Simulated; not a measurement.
HBFO (SMILES [OH+]=BF), charge +1, singlet, at a GFN2-xTB geometry; B3LYP/STO-3G.

Starting point, a job that works:

Input for the program:
Input:
```yaml
crystal:
  periodic: [false, false, false]
  atoms:
    - {symbol: O, position_ang: [-0.00000000, -0.00000000, -1.17560346]}
    - {symbol: B, position_ang: [0.00000000, 0.00000000, 0.02998249]}
    - {symbol: F, position_ang: [0.00000000, 0.00000000, 1.26671985]}
    - {symbol: H, position_ang: [-0.00000000, -0.00000000, -2.14556344]}
basis:
  gaussian:
    orbitals: STO-3G
hamiltonian:
  xc: b3lyp
total_charge: 1
```

It converges to -197.52237 Eh.

Edit:
Input:
```diff
   gaussian:
-    orbitals: STO-3G
+  orbitals: STO-3G
 hamiltonian:
```

Problem. What does the program do after this edit?

Solution. The block under gaussian lost its indent. The program stops before any SCF cycle: `Error: YAML parse error: error: line 9 column 11: 'gaussian:' is empty; name the basis at 'orbitals', or remove the key`.

Edit:
```diff
 total_charge: 1
+accuracy: tight
```

Problem. Predict the outcome of the edited job.

Solution. accuracy has a value that isn't offered. The program stops before any SCF cycle: `Error: YAML parse error: error: line 14 column 1: unknown variant 'tight', expected one of low, medium, high`.

Edit:
```diff
   atoms:
-    - {symbol: O, position_ang: [-0.00000000, -0.00000000, -1.17560346]}
+    - {symbol: O, position: [-0.00000000, -0.00000000, -1.17560346]}
```

Problem. What does the program do after this edit?

Solution. position was typed without its unit. The program stops before any SCF cycle: `Error: invalid value for 'crystal.atoms': an atom of a molecule in open space has symbol and position_ang alone`.

Edit:
```diff
 total_charge: 1
+magnetization: {spin_polarized: true, initial_magnetization: 1}
```

Problem. What happens when this is run?

Solution. initial_magnetization was given the multiplicity, not the unpaired electrons. The program stops before any SCF cycle: `Error: a molecule whose nuclei and cores have a total charge of 23 cannot have a net charge of 1 together with 1 unpaired electrons`.
